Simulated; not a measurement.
The gradient vanishes at this geometry of SbCl3.

```xyz
4

Sb    -0.0123    -0.0094     0.8625
Cl    -1.8140    -0.9747    -0.3240
Cl     0.0662     2.0668    -0.2640
Cl     1.7600    -1.0828    -0.2745
```
Charge 0, spin multiplicity 1.

Is this stationary point a minimum or a saddle point for B3LYP (VWN5)/def2-TZVP with def2 ECPs, unrestricted? Give the evidence from the Hessian.

Minimum. Modes (cm⁻¹): 115, 115, 143, 343, 343, 365. No other multiplicity that converged ends lower. At this point <S²> = 0.00. Spin–orbit coupling is left out, which matters for heavy atoms.
